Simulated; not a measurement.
Two isomers of C3H5ClOSi: A = `C=C=C(Cl)O[SiH3]`, B = `O[SiH](Cl)C1=CC1`.

Calculated with an electronic-structure code (gas phase, PBE0-D4/def2-TZVP geometries, no zero-point term in ΔE). CBS: MP2 limit from def2 TZ/QZ plus the TZ coupled-cluster correction, frozen cores. DFT in def2-TZVPP. B3LYP here is the variant with VWN-RPA as its local correlation; programs differ in this. One conformer a species, not always the lowest.

Q: Which is lower in electronic energy at CCSD(T)/CBS, and by how much? (An estimate is asked.)

A: Computed: B, by 204.9 kJ/mol.

Q: Give E(B) − E(A) in kJ/mol with BLYP-D4, ωB97M-V, CCSD(T)/def2-SVP, MP2/def2-TZVPP, PBE0-D4, B3LYP-D4, HF/def2-TZVPP. (An estimate is asked.)

A: Computed: BLYP-D4 -158.0, ωB97M-V -200.6, CCSD(T)/def2-SVP -172.0, MP2/def2-TZVPP -219.0, PBE0-D4 -199.5, B3LYP-D4 -175.7, HF/def2-TZVPP -197.3. None reverses the order clearly.

Q: Does the order hold for the free energy at 298.15 K (harmonic terms from PBE0-D4)? (Best estimate.)

A: The calculation gave: Yes: G(B) − G(A) = -189.5 kJ/mol, for one conformer each. Modes under 60 cm⁻¹, often nearly free rotors, make the harmonic entropy too high.

Largest T1 diagnostic: 0.012.

From r2SCAN to r2SCAN0 (25 % exact exchange), in def2-TZVPP and without D4, E(B) − E(A) moves by −14.5 kJ/mol. Leaving LDA and LC-ωPBE aside and taking each functional with its dispersion term where it has one, the values, not all of them listed here, spread over 58.1 kJ/mol, from PBE-QIDH to BLYP-D4.

Wall times of runs on species here (11 atoms): BLYP-D4/def2-TZVPP single point (2 runs), 2.2 to 2.8 s each; B3LYP-D4/def2-TZVPP single point (2 runs), 5 to 8 s each; wB97M-V/def2-TZVPP single point (2 runs), 12 to 17 s each; CCSD(T)/def2-TZVPP single point (2 runs), 3.6 to 5.7 min each. They ran on 4 threads of Arm Neoverse V1 or Arm Neoverse V2 (where recorded). Some hosts were shared, and the program was a development build.
